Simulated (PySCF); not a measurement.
# Computed vibrations of [Ce(CO3)]2+

[Ce(CO3)]2+ (singlet). PySCF 2.14.0, RKS PBE0, Ce def2-SVP with ECP28, O def2-SVP, C def2-SVP; non-relativistic Hamiltonian with scalar-relativistic core potentials where named; density fitting; no spin-orbit coupling. Central differences of gradients.

```xyz
5

Ce    0.0000    0.0000   -0.7100
O     1.0697    0.0000    0.9190
O    -1.0697    0.0000    0.9190
C     0.0000    0.0000    1.8404
O     0.0000    0.0000    2.9916
```

Run from Python with OMP_NUM_THREADS=4. Where DIIS fails, smearing, a level shift and second-order steps follow.
It took 3.6 min on 4 threads of Intel(R) Xeon(R) Processor @ 2.50GHz (Skylake/Cascade Lake), with other jobs on the host.

Task: What are the harmonic wavenumbers and infrared intensities?

Result: Modes are labelled in C2v; negative numbers are unstable modes, those under 60 cm⁻¹ near the noise; a finer grid moves soft modes by up to 10 cm⁻¹.
```tsv
cm⁻¹	km/mol	symmetry
-231	–	b2
137	4.7	b1
366	13.1	a1
504	10.6	b2
718	35.6	b1
816	258.7	a1
864	34.5	a1
901	139.2	b2
2076	294.4	a1
```

Task: Is this a minimum?

Result: No: 1 unstable; the lowest moves the atoms so:
```
Ce   0.07  0.00  0.00
O   -0.17  0.00 -0.45
O   -0.17  0.00  0.45
C   -0.69  0.00  0.00
O    0.24  0.00  0.00
```
